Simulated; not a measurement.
Program: an electronic-structure code. Geometries: PBE0-D4/def2-TZVP. ΔE: electronic, gas phase. CCSD(T)/CBS is the MP2 limit (def2-TZVPP, def2-QZVPP) plus CCSD(T) − MP2 in def2-TZVPP, frozen cores. This one scheme is used for every species. Functionals use def2-TZVPP. B3LYP here is the variant with VWN-RPA as its local correlation; programs differ in this. HSE06 is defined as in plane-wave codes. One conformer a species, not always the lowest.

Consider the silylene formation by 1,1-elimination: `CC[Si](N)(O)Cl` → `CCN` + `O[Si]Cl`.

```
             level  ΔE (kcal/mol)  difference from CCSD(T)/CBS
       LDA (SPW92)           69.2                          1.1
            PBE-D4           63.1                         -5.0
         revPBE-D4           62.9                         -5.2
           BLYP-D4           59.9                         -8.2
         r2SCAN-D4           70.7                          2.6
           PBE0-D4           68.2                          0.1
          B3LYP-D4           64.6                         -3.5
        r2SCANh-D4           71.6                          3.5
        r2SCAN0-D4           72.9                          4.8
          HSE06-D4           68.0                         -0.1
          BHLYP-D4           69.8                          1.7
      CAM-B3LYP-D4           67.1                         -1.0
           ωB97X-V           68.8                          0.7
           ωB97M-V           65.7                         -2.4
            B2PLYP           63.9                         -4.2
          PBE-QIDH           71.1                          3.0
               PBE           59.5                         -8.6
            revPBE           55.2                        -12.9
              BLYP           52.8                        -15.3
            r2SCAN           69.7                          1.6
              PBE0           65.1                         -3.0
             B3LYP           59.0                         -9.1
           r2SCANh           70.5                          2.4
             HSE06           65.1                         -3.0
             BHLYP           65.2                         -2.9
           LC-ωPBE           70.4                          2.3
RPA@PBE/def2-TZVPP           60.9                         -7.2
       HF/def2-SVP           62.1                         -6.0
      MP2/def2-SVP           65.8                         -2.3
     CCSD/def2-SVP           60.1                         -8.0
  CCSD(T)/def2-SVP           59.8                         -8.3
     HF/def2-TZVPP           64.7                         -3.4
    MP2/def2-TZVPP           71.2                          3.1
SCS-MP2/def2-TZVPP           67.7                         -0.4
   CCSD/def2-TZVPP           66.2                         -1.9
CCSD(T)/def2-TZVPP           66.4                         -1.7
     HF/def2-QZVPP           64.7                         -3.4
    MP2/def2-QZVPP           72.2                          4.1
     MP2/CBS(def2)           72.9                          4.8
    CCSD/CBS(def2)           67.9                         -0.2
       CCSD(T)/CBS           68.1                            0
```

Q: What do rigid-rotor, harmonic-oscillator terms from PBE0-D4/def2-TZVP frequencies (298.15 K, 1 bar) make of the CCSD(T)/CBS value? (Estimate.)

A: The calculation gave: ΔZPE = -0.2 kcal/mol, ΔH = +67.8 kcal/mol, ΔS = 160 J/(mol·K), ΔG = +56.4 kcal/mol.

Largest T1 diagnostic among the species: 0.014.

From BLYP to BHLYP (50 % exact exchange), in def2-TZVPP and without D4, ΔE moves by +12.4 kcal/mol. At CCSD(T), def2-SVP lies −8.3 kcal/mol from the extrapolated value and def2-TZVPP −1.7 kcal/mol.

CCSD(T)/CBS has its own doubt, a few kJ/mol and more with outer-core shells, so smaller differences from it don't rank the levels.

Wall times of runs on species here (4 to 14 atoms): revPBE-D4/def2-TZVPP single point (3 runs), 0.8 to 6.5 s each on 2 threads; HSE06-D4/def2-TZVPP single point, 1.2 s on 2 threads; B3LYP-D4/def2-TZVPP single point (3 runs), 1.4 to 19 s each on 2 threads; wB97X-V/def2-TZVPP single point (3 runs), 2.6 to 22 s each on 2 threads; MP2/def2-QZVPP single point (2 runs), 7 to 8.5 s each on 2 threads, plus one NVIDIA H100 GPU for one of the runs; PBE0-D4/def2-TZVP vibrational analysis (3 runs), 26 s to 2.4 min each on 2 threads, plus one NVIDIA H100 GPU for one of the runs. The processor wasn't recorded. Some GPUs were shared with other jobs. The program was a development build.
